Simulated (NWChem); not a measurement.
|  | SMILES | formula | geometry optimised at |
|---|---|---|---|
| A | FBBr | BHBrF | PBE0/def2-SVP |
| B | [TeH]CC | C2H6Te | PBE0/def2-SVP |
| C | [CH3][Cd][F] | CH3CdF | PBE0/def2-SVP |
| D | C[SiH](C)P | C2H9PSi | B3LYP/6-31G* (spherical d) |

### Question
Rank by vertical ionisation energy (ΔSCF), lowest first, as NWChem gives it at PBE/def2-SVP; def2 core potentials past Kr. Flexible species stand in one conformer each, which need not be the lowest.

### Answer
B (8.12 eV), D (9.03 eV), C (10.55 eV), A (11.19 eV)
